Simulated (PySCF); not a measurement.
## Level sweep

C₄H₂F₄.
Cartesian coordinates in Å at the PBE0-D3(BJ)/def2-SVP level; atoms count from 1:
```
atom  x, y, z in Å
F1    -2.0008   -0.8170    0.9578
C2    -1.3454   -0.4096   -0.1678
C3    -0.9207    0.9968   -0.2757
C4     0.0171    0.1169   -0.0491
C5     1.4548   -0.1642    0.1859
F6     2.1870    0.9401    0.0590
F7     1.6491   -0.6543    1.4083
F8     1.9062   -1.0596   -0.6926
H9    -1.6854   -1.0050   -1.0262
H10   -1.2106    2.0352   -0.4200
```

PySCF, dipoles from the SCF density, polarisabilities from static response with core orbitals frozen. Geometry: PBE0-D3(BJ)/def2-SVP; no solvent, vibrations or thermal averaging.

Compare the levels for these properties.

```json
{"level": "LDA/def2-SVPD", "μ (D)": "2.410", "α (Å³)": "7.47", "anisotropy (Å³)": "2.12"}
{"level": "PBE/def2-SVPD", "μ (D)": "2.335", "α (Å³)": "7.46", "anisotropy (Å³)": "2.12"}
{"level": "B3LYP/def2-SVPD", "μ (D)": "2.513", "α (Å³)": "7.18", "anisotropy (Å³)": "1.98"}
{"level": "PBE0/def2-SVPD", "μ (D)": "2.496", "α (Å³)": "7.09", "anisotropy (Å³)": "1.96"}
{"level": "BHandHLYP/def2-SVPD", "μ (D)": "2.675", "α (Å³)": "6.86", "anisotropy (Å³)": "1.87"}
{"level": "CAM-B3LYP/def2-SVPD", "μ (D)": "2.587", "α (Å³)": "7.08", "anisotropy (Å³)": "1.92"}
{"level": "wB97X-D/def2-SVPD", "μ (D)": "2.534", "α (Å³)": "7.08", "anisotropy (Å³)": "1.92"}
{"level": "LC-wPBE/def2-SVPD", "μ (D)": "2.555", "α (Å³)": "6.97", "anisotropy (Å³)": "1.87"}
{"level": "HF/def2-SVPD", "μ (D)": "2.812", "α (Å³)": "6.56", "anisotropy (Å³)": "1.77"}
{"level": "PBE0/6-31G*", "μ (D)": "2.180", "α (Å³)": "5.72", "anisotropy (Å³)": "2.26"}
{"level": "PBE0/def2-SVP", "μ (D)": "2.316", "α (Å³)": "5.71", "anisotropy (Å³)": "2.02"}
{"level": "PBE0/6-31+G*", "μ (D)": "2.542", "α (Å³)": "6.78", "anisotropy (Å³)": "1.98"}
{"level": "PBE0/aug-cc-pVDZ", "μ (D)": "2.432", "α (Å³)": "7.19", "anisotropy (Å³)": "1.97"}
{"level": "PBE0/def2-TZVP", "μ (D)": "2.387", "α (Å³)": "6.73", "anisotropy (Å³)": "2.01"}
```

The anisotropy is √(½[(α1 − α2)² + (α2 − α3)² + (α3 − α1)²]). The dipole runs from 2.18 D (PBE0/6-31G*) to 2.81 D (HF/def2-SVPD). No reference polarisability is at hand; against PBE0 in the largest diffuse basis at hand (aug-cc-pVDZ) the other PBE0 rows deviate by 6-31G* -20%, def2-SVP -21%, 6-31+G* -6%, def2-SVPD -1%, def2-TZVP -6%. In one basis (def2-SVPD) the functionals order the polarisability from HF (lowest) to LDA (highest), a spread of 14%. With PBE0 the polarisability is 6.05 Å³ without diffuse functions (mean of 6-31G*, def2-SVP and def2-TZVP) and 7.02 Å³ with them (mean of 6-31+G*, def2-SVPD and aug-cc-pVDZ).

Cost: 14 timed runs behind this (inputs of 10 atoms) needed 11 s to 2.8 min of wall time each (median 87 s), on one thread of Arm Neoverse V1 or Arm Neoverse V2. Of these: TDDFT PBE0/def2-SVP, 11 s; TDDFT HF/def2-SVPD, 25 s; TDDFT PBE0/def2-TZVP, 43 s; TDDFT LDA/def2-SVPD, 1.9 min; TDDFT CAM-B3LYP/def2-SVPD, 2.1 min; TDDFT PBE/def2-SVPD, 2.8 min. The times give a sense of scale, and aren't a controlled comparison. The hosts were shared with other jobs.
